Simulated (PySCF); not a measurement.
B(H)3(HOMe) (CH₇BO), SMILES B.CO (of its parts, which are bonded in the computed structure), neutral, multiplicity 1. Atoms are numbered in the order given.

```xyz
10

B     -1.2741    -0.2867    -0.5903
H     -1.6946    -0.7566     0.4529
H     -1.5707     0.8730    -0.7794
H     -1.3701    -1.0152    -1.5554
C      0.7853     0.5164     0.8111
O      0.3738    -0.2186    -0.3719
H      0.3063     0.0932     1.7047
H      0.4357     1.5413     0.6553
H      1.8797     0.4885     0.8851
H      0.6819    -1.1405    -0.3029
```
Charge 0, spin multiplicity 1.

The structure is a stationary point at PBE-D3(BJ)/def2-TZVP.

All values below come from r2SCAN/def2-TZVPD in PySCF.

- total energy = -142.32494 hartree
- highest occupied level = -6.89 eV
- lowest empty level = -0.59 eV
- orbital gap = 6.30 eV
- dipole moment = 4.67 D
- quadrupole, principal values (traceless, Buckingham form, about the centre of nuclear charge) = -3.61, -1.24, 4.85 D·Å
- mean static polarisability = 40.3 bohr³ (5.97 Å³)
- polarisability, principal values = 37.1, 38.6, 45.1 bohr³
